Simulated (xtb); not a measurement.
Al(hfac)3 (C15H3AlF18O6), SMILES FC(F)(F)C1=CC(=[O]->[Al]23([O]1)([O]C(=CC(=[O]->2)C(F)(F)F)C(F)(F)F)[O]C(=CC(=[O]->3)C(F)(F)F)C(F)(F)F)C(F)(F)F (connectivity only; charge and spin as stated), neutral, multiplicity 1. All values are semi-empirical tight-binding results from xtb (GFN2-xTB unless named), good for trends rather than for accurate numbers. Geometry optimised at GFN2-xTB. One conformer was computed; it need not be the lowest.

For metal compounds this method's bond lengths and energies can be far off.

Task: Estimate the properties. (The exact figures need the calculation; the answer reports its results.)

Result: 
```
Quantity                                       Result
-------------------------------------  --------------
point group as xtb finds it                        D3
orbital gap                                   2.44 eV
zero-point energy                      117.7 kcal/mol
G − E(el) at 298.15 K (modified RRHO)   72.8 kcal/mol
```
